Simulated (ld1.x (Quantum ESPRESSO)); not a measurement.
**Cutoff test, nitrogen, TM**

nitrogen, norm-conserving Troullier–Martins (Kleinman–Bylander form), made with ld1.x (Quantum ESPRESSO) 7.5 (PBE, scalar-relativistic). Core [He], reference 2s2 2p3. Waves: 2s (bound): rc 0.75 bohr; 2p (bound): rc 1.90 bohr. Local part: all-electron potential smoothed inside 0.90 bohr (lloc = -1). Core correction: Bessel-smoothed model core inside 0.40 bohr.

The pseudo-atom Hamiltonian at the reference potential is diagonalised in spherical Bessel functions j_l(qr) that vanish at 20 bohr, with q² up to the cutoff. All-electron valence levels (Ry): 2s -1.3658, 2p -0.5211.

Q: How do the lowest levels (Ry) of each channel move with the cutoff, and are there ghosts?

A:

```
cutoff (Ry)     s #1     s #2     p #1    p #2    d #1    f #1  Σ f·Δε (mRy)
          8  -1.2451  -0.0104  -0.1422  0.0464  0.0768  0.1195        1378.1
         15  -1.2559  -0.0107  -0.3539  0.0391  0.0768  0.1195         721.4
         21  -1.2901  -0.0117  -0.4529  0.0372  0.0768  0.1195         355.9
         35  -1.3405  -0.0132  -0.5196  0.0361  0.0768  0.1195          55.1
         45  -1.3544  -0.0136  -0.5209  0.0361  0.0768  0.1195          23.4
         60  -1.3585  -0.0137  -0.5210  0.0361  0.0768  0.1195          14.8
         90  -1.3600  -0.0138  -0.5211  0.0361  0.0768  0.1195          11.6
        110  -1.3624  -0.0138  -0.5211  0.0361  0.0768  0.1195           6.8
        160  -1.3652  -0.0139  -0.5211  0.0361  0.0768  0.1195           1.2
        200  -1.3652  -0.0139  -0.5211  0.0361  0.0768  0.1195           1.1
        300  -1.3657  -0.0140  -0.5211  0.0361  0.0768  0.1195           0.1
        400  -1.3658  -0.0140  -0.5211  0.0361  0.0768  0.1195           0.0
```

Result: no extra level below or beside the all-electron valence levels (s, p, d, f tested); 10 mRy is reached at 100 Ry and 1 mRy at 230 Ry.

Its largest configuration-test error is +1427 meV.

The calculation behind this took 0.6 s on one thread (processor not recorded).
